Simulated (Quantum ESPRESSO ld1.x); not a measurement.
Po V, 80 electrons, occupied as [Hg].

Calculated with ld1.x of Quantum ESPRESSO 7.5: Dirac Kohn-Sham, LDA (Slater exchange, Perdew-Zunger correlation), spin-unpolarised, spherical densities, point nucleus.

Energy parts (hartree):
part                     energy
total                 -22232.72
kinetic                26125.79
electron-nucleus      -56367.14
Hartree                 8402.61
exchange-correlation    -393.98

Orbitals (lengths in bohr, moments of r in powers of bohr; r(max) is where P^2 peaks; r(90%) holds 90 % of the orbital's charge):
orbital  occ.  eigenvalue (hartree)    r(max)  r(90%)   <1/r>      <r>  small-component weight
1s1/2       2              -3420.78  0.009476  0.0285   105.3  0.01554                1.03e-01
2s1/2       2              -618.108   0.05549   0.102   26.14  0.06468                2.39e-02
2p1/2       2              -594.290   0.04041  0.0887   26.07  0.05293                2.40e-02
2p3/2       4              -504.089   0.04837   0.101   20.52  0.06210                2.10e-02
3s1/2       2              -151.125    0.1562   0.248   9.572   0.1682                8.08e-03
3p1/2       2              -140.343    0.1453   0.240   9.480   0.1588                8.03e-03
3p3/2       4              -120.081    0.1613   0.263   8.022   0.1755                7.14e-03
3d3/2       4              -102.442    0.1249   0.237   7.925   0.1521                7.04e-03
3d5/2       6              -98.1615    0.1293   0.243   7.607   0.1572                6.80e-03
4s1/2       2              -36.2748    0.3501   0.531   4.077   0.3701                2.82e-03
4p1/2       2              -31.5691    0.3472   0.538   3.967   0.3705                2.72e-03
4p3/2       4              -26.5322    0.3795   0.587   3.460   0.4056                2.38e-03
4d3/2       4              -18.8851    0.3697   0.607   3.269   0.4081                2.17e-03
4d5/2       6              -17.9453    0.3794   0.623   3.157   0.4192                2.09e-03
4f5/2       6              -7.98754    0.3320   0.672   2.837   0.4260                1.73e-03
4f7/2       8              -7.76759    0.3364   0.682   2.794   0.4321                1.70e-03
5s1/2       2              -7.80814    0.7530    1.15   1.725   0.8087                7.97e-04
5p1/2       2              -6.14467    0.7855    1.23   1.606   0.8574                7.08e-04
5p3/2       4              -5.13465    0.8613    1.36   1.419   0.9449                5.97e-04
5d3/2       4              -2.78395    0.9796    1.69   1.157    1.137                4.12e-04
5d5/2       6              -2.65346     1.009    1.74   1.116    1.173                3.88e-04
6s1/2       2              -1.99635     1.721    2.67  0.6908    1.880                1.66e-04

The highest occupied level is 6s1/2 at -54.324 eV. Summed over all electrons, <r^2> = 37.41 bohr^2, which gives a Langevin (diamagnetic) susceptibility term of -29.6 x 10^-6 cm^3/mol. The density falls to 0.001 e/bohr^3 at r = 3.27 bohr. For comparison, the ionisation energy in NIST's Atomic Spectra Database is 57 eV (theoretical). In exact Kohn-Sham theory the highest level is minus the ionisation energy, but local and semilocal functionals leave it too shallow, through self-interaction and a potential that decays too fast; potentials with the right tail come closer.

Run on one thread of a shared host, so times are rough (Intel(R) Xeon(R) Processor @ 2.60GHz): 0.79 s of CPU time, 0.82 s wall, 26 iterations on 2131 mesh points.
